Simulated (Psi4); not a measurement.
Input for Psi4:
```
memory 2 GB

molecule {
0 2
  C     0.01137253    0.00043044    0.89107543
  C     0.06264617   -0.66008582   -0.41729858
  C     0.04247067    0.66144996   -0.41767946
  H    -0.79304238   -0.01164344    1.60888743
  H     0.07098274   -1.56700412   -0.97228411
  H     0.02312338    1.56788010   -0.97318762
}

set basis 6-311g**
set reference uhf
set freeze_core true

energy('mp2')
print_variables()
```

Task: What is the computed total energy (MP2/6-311G** (Psi4))?

Result: -115.6113 Eh

Task: Give the nuclear repulsion energy at the level MP2/6-311G**.

Result: 57.9584 Eh

Task: Estimate the number of basis functions that MP2/6-311G** returns for this input.

Result: 72

The total energy belongs to the state on which the SCF converged, which isn't shown to be the lowest. The nuclear repulsion energy follows from the geometry alone, and the number of basis functions from the atoms and the basis set.
